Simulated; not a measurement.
cyclo-(Cl2SiNMe)2 (C₂H₆Cl₄N₂Si₂) was relaxed with PBE-D4 (def2-SVP) in these states: charge +1 doublet, neutral singlet. The geometries follow in no particular order.

A:

| atom | x (Å) | y (Å) | z (Å) |
| --- | --- | --- | --- |
| Si1 | 0.668 | 0.011 | 1.055 |
| Cl2 | 1.937 | 1.518 | 1.687 |
| Cl3 | 0.737 | -1.447 | 2.518 |
| N4 | -0.932 | 0.519 | 0.583 |
| C5 | -2.026 | 1.174 | 1.272 |
| Si6 | -0.663 | 0.002 | -1.060 |
| Cl7 | -1.945 | -1.466 | -1.747 |
| Cl8 | -0.691 | 1.496 | -2.490 |
| N9 | 0.916 | -0.555 | -0.575 |
| C10 | 2.024 | -1.183 | -1.266 |
| H11 | -2.111 | 0.804 | 2.315 |
| H12 | -2.990 | 0.955 | 0.770 |
| H13 | -1.905 | 2.279 | 1.310 |
| H14 | 2.559 | -1.886 | -0.594 |
| H15 | 2.763 | -0.444 | -1.647 |
| H16 | 1.659 | -1.776 | -2.130 |

B:

| atom | x (Å) | y (Å) | z (Å) |
| --- | --- | --- | --- |
| Si1 | -0.053 | 0.823 | -1.029 |
| Cl2 | -0.009 | 0.213 | -2.964 |
| Cl3 | -0.187 | 2.841 | -0.880 |
| N4 | -1.194 | -0.073 | 0.008 |
| C5 | -2.632 | -0.156 | 0.012 |
| Si6 | 0.054 | -0.846 | 1.019 |
| Cl7 | 0.015 | -0.299 | 2.971 |
| Cl8 | 0.188 | -2.859 | 0.808 |
| N9 | 1.194 | 0.086 | 0.012 |
| C10 | 2.629 | 0.196 | 0.024 |
| H11 | -3.086 | 0.812 | -0.286 |
| H12 | -3.015 | -0.463 | 1.005 |
| H13 | -2.975 | -0.916 | -0.732 |
| H14 | 2.953 | 1.207 | -0.296 |
| H15 | 3.075 | -0.532 | -0.698 |
| H16 | 3.042 | -0.034 | 1.026 |

Problem. Judge from the bond lengths which geometry belongs to which state (an estimate).

Solution. A is the neutral singlet (Si1–Si6 2.499 Å, Si1–N9 1.744 Å, N4–Si6 1.743 Å); B is the charge +1 doublet (Si1–Si6 2.644 Å, Si1–N9 1.784 Å, N4–Si6 1.783 Å).

Time and hardware: of two timed runs behind this (PBE-D4/def2-SVP relaxation; inputs of 16 atoms), the shorter needed 6.5 s of wall time and the longer 13 s, on one NVIDIA H100 GPU, with 2 threads of AMD EPYC 7R13. Launch command: `dft run in.yaml --threads 2 --pin off --events-out ev --progress --plain --max-ram 20480MiB --backend cuda --devices 0, --max-vram 18GiB`. The hosts and some GPUs were shared with other jobs. The program was a development build.
